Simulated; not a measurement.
The phosphorus ion P2+, configuration [Ne] 3s2 3p0.75 4f0.25 (fractional occupations, a model configuration).

All-electron calculation, scalar-relativistic Kohn-Sham, PBE, spin-polarised, spherical densities, point nucleus; open shells are filled with parallel spins first. Program: a radial shooting solver on a logarithmic mesh with Libxc functionals.

Energy parts (Ry):
part                       energy
total                  -681.32541
kinetic                 683.57509
electron-nucleus      -1601.74333
Hartree                 281.49001
exchange-correlation    -44.64718

Orbitals (lengths in bohr, moments of r in powers of bohr; <r^-3> diverges for s and p1/2):
orbital	occ.	eigenvalue (Ry)	<1/r>	<r^2>	<r^-3>	<r^4>
1s up	1	-155.1537	14.65	0.01445	-	0.0005400
1s down	1	-155.1456	14.65	0.01444	-	0.0005399
2s up	1	-14.69718	2.825	0.3210	-	0.1887
2s down	1	-14.68826	2.825	0.3209	-	0.1882
2p up	3	-11.06620	2.715	0.2939	63.69	0.1888
2p down	3	-11.05426	2.715	0.2937	63.67	0.1881
3s up	1	-2.65829	0.7928	3.409	-	18.32
3s down	1	-2.57448	0.7959	3.411	-	18.44
3p up	0.75	-1.93620	0.6939	4.346	5.723	31.09
3p down	0	-1.85262	0.6939	4.379	5.757	31.69
3d up	0	-1.00823	0.4821	7.759	0.2606	111.2
3d down	0	-0.93218	0.4798	7.838	0.2601	112.1
4s up	0	-0.88456	0.3201	20.15	-	588.5
4f up	0.25	-0.37975	0.1721	49.40	0.008487	3663

The highest occupied level is 4f up at -5.167 eV. The configuration is held as typed, so some empty levels lie below it. Summed over all electrons, <r^2> = 24.86 bohr^2, which gives a Langevin (diamagnetic) susceptibility term of -19.7 x 10^-6 cm^3/mol.

Cost: the calculation behind this took 0.14 s of wall time on one thread (processor not recorded).
